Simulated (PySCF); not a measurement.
# NMR parameters of trans-Zr(SMe2)2F4

trans-Zr(SMe2)2F4, C4H12F4S2Zr, point group C1.

Geometry:
```tsv
atom	x (Å)	y (Å)	z (Å)
Zr1	0.399	0.082	0.185
S2	-0.190	-0.056	2.900
C3	-1.347	-1.440	2.891
C4	-1.313	1.348	3.048
H5	-2.110	-1.275	2.117
H6	-1.806	-1.554	3.882
H7	-0.761	-2.331	2.635
H8	-2.074	1.294	2.258
H9	-1.776	1.356	4.045
H10	-0.703	2.248	2.901
S11	-0.007	0.050	-2.621
C12	1.023	-1.385	-3.007
C13	1.103	1.379	-3.137
H14	1.983	-1.294	-2.482
H15	1.166	-1.455	-4.094
H16	0.487	-2.275	-2.651
H17	2.051	1.295	-2.588
H18	1.260	1.328	-4.223
H19	0.610	2.329	-2.887
F20	2.187	0.127	-0.609
F21	-1.538	0.107	-0.019
F22	0.607	1.908	0.810
F23	0.607	-1.797	0.626
```

GIAO calculations in PySCF 2.14 on the PBE0-D3(BJ)/def2-SVP structure: isolated species, scalar relativity only through the core potential, equivalent atoms averaged; basis pcSseg-1 (def2-TZVP on Zr).

**Question.** Give the isotropic shieldings (ppm) with KT2, PBE0.

**Answer.** 
| atoms | environment | KT2 | PBE0 |
| --- | --- | --- | --- |
| S2/S11 | sulfur bonded to 2 C, Zr | 544 | 555 |
| F20/F21/F22/F23 | fluorine bonded to Zr | 10.5 | 52.9 |
| C3/C4/C12/C13 | carbon bonded to S, 3 H | 158.5 | 161.0 |
| H5/H6/H7/H8/H9/H10/H14/H15/H16/H17/H18/H19 | hydrogen on a carbon bonded to S | 28.81 | 28.93 |
| HOMO–LUMO gap (eV) | – | 4.68 | 6.89 |

**Question.** And the chemical shifts, against references computed in the same way?

**Answer.** 
| atoms | nucleus, reference | KT2 | PBE0 |
| --- | --- | --- | --- |
| S2/S11 | 33S, CS2 | -25 | -59 |
| F20/F21/F22/F23 | 19F, CFCl3 | 128.1 | 124.4 |
| C3/C4/C12/C13 | 13C, TMS | 24.8 | 23.4 |
| H5/H6/H7/H8/H9/H10/H14/H15/H16/H17/H18/H19 | 1H, TMS | 2.37 | 2.34 |

**Question.** Which part of the shielding of S2/S11 depends on the functional?

**Answer.** Diamagnetic: KT2 1063, PBE0 1061 ppm; paramagnetic: KT2 -520, PBE0 -507 ppm. The diamagnetic part, set mainly by inner electrons, hardly moves; the paramagnetic part goes with low-lying magnetically allowed excitations and carries the spread.

Zr is described by an effective core potential, so it has no shielding of its own here; spin–orbit effects on the atoms bonded to it, which can be large, are absent, and the values of these neighbours are rough. The averaged F atoms aren't alike in the static structure (σ from -4 to 31 ppm); the average presumes fast exchange among these sites. Unscaled 19F shifts against computed CFCl3 carry errors that often reach 10 to 50 ppm.

Wall time of the runs with 23 atoms in the input: KT2/pcSseg-1 Zr:def2-TZVP NMR shielding, 55 s; PBE0/pcSseg-1 Zr:def2-TZVP NMR shielding, 58 s. They ran on 2 threads of Intel Xeon 6975P-C. Each time covers all that its run computed. The hosts were shared, so the times are rough.
